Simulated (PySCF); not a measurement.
HBN, quartet, geometry from GFN2-xTB of the parent state (a higher spin typed on purpose: with 13 electrons, HBN is a radical whose lowest possible spin is a doublet).

The PySCF input:
```python
from pyscf import gto, scf, dft

mol = gto.Mole()
mol.atom = '''
    B    -0.00000000   -0.00000000   -0.57858715
    N     0.00000000    0.00000000    0.65947657
    H    -0.00000000   -0.00000000   -1.72340024
'''
mol.basis = '6-31g'
mol.spin = 3
mol.verbose = 4
mol.build()

mf = dft.UKS(mol)
mf.xc = 'blyp'
mf.kernel()
```

Question: What does this run give for the total energy, Mulliken (on the basis functions themselves) charges in atom order?

Answer: 
total energy: -79.8057 Eh
Mulliken (on the basis functions themselves) charges in atom order: B1 -0.06, N2 -0.02, H3 0.08

These values belong to the state on which the SCF converged, which isn't shown to be the lowest.
